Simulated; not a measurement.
Results of a calculation; reference values are marked as such.
Cr V, 20 electrons, occupied as [Ne] 3p6 3d2 4s2 (not the ground configuration). Code: a radial shooting solver on a logarithmic mesh with Libxc functionals. Model: scalar-relativistic Kohn-Sham, LDA (Slater exchange, VWN5 correlation), spin-polarised, spherical densities, point nucleus; open shells are filled with parallel spins first.

Radial electron density D(r) = 4 pi r^2 rho(r):

```
   r/bohr * D(r) (the largest magnitude, 30.5, reaches the edge; | marks zero)
 0.005138 |    *
 0.006637 |      *
 0.008573 |          *
  0.01107 |               *
  0.01431 |                     *
  0.01833 |                             *
  0.02368 |                                      *
  0.03059 |                                             *
  0.03951 |                                                  *
  0.05104 |                                                  *
  0.06593 |                                             *
  0.08517 |                                        *
     0.11 |                                        *
   0.1421 |                                              *
   0.1836 |                                                      *
   0.2371 |                                                    *
   0.3063 |                                       *
   0.3957 |                       *
   0.5111 |                 *
   0.6603 |                  *
   0.8529 |                 *
    1.093 |          *
    1.412 |     *
    1.824 |  *
    2.356 | *
    3.043 |*
    3.931 *
    5.078 *
```

D(r) has 3 maxima, at r = 0.0446, 0.204, 0.715 bohr, and minima at 0.0984, 0.519 bohr, inside which lie 2.13, 10.69 electrons.

The calculation behind this took 0.18 s of wall time on one thread (processor not recorded).
